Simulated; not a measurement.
Gas-phase electronic energies from the program, PBE0-D4/def2-TZVP geometries. CCSD(T)/CBS is the MP2 limit (def2-TZVPP, def2-QZVPP) plus CCSD(T) − MP2 in def2-TZVPP, frozen cores. DFT in def2-TZVPP. For Ge outer-core shells are correlated without core-valence functions, which leaves a few kJ/mol of doubt a bond. Scalar relativity is left out up to krypton. One conformer a species, not always the lowest.

Consider the redistribution: `[CH3][AlH][O][SiH2]O` + `CC[BH][GeH3]` → `CC[BH][AlH][CH3]` + `O[SiH2][O][GeH3]`.

Problem. Is it downhill or uphill in electronic energy at CCSD(T)/CBS, and by how much? (Best estimate.)

Solution. The program gave: Uphill: ΔE = +1.74 eV.

Problem. What do these levels give: PBE-D4, ωB97M-V, MP2/def2-TZVPP, HF/def2-QZVPP, MP2/def2-QZVPP, HF/CBS(def2)? (An estimate is asked.)

Solution. The program gave: PBE-D4 1.66, ωB97M-V 1.73, MP2/def2-TZVPP 1.75, HF/def2-QZVPP 1.64, MP2/def2-QZVPP 1.77, HF/CBS(def2) 1.64 eV.

Largest T1 diagnostic among the species: 0.012.

In def2-TZVPP, CCSD(T) changes the Hartree–Fock value by +0.05 eV (the triples alone add −0.01 eV) and MP2 changes it by +0.10 eV.

Wall times of runs on species here (10 to 15 atoms): PBE-D4/def2-TZVPP single point (4 runs), 1.6 to 3.5 s each; CCSD(T)/def2-TZVPP single point (4 runs), 75 s to 19 min each. They ran on 4 threads of various Arm Neoverse and Intel Xeon processors. The hosts were shared, and the program was a development build.
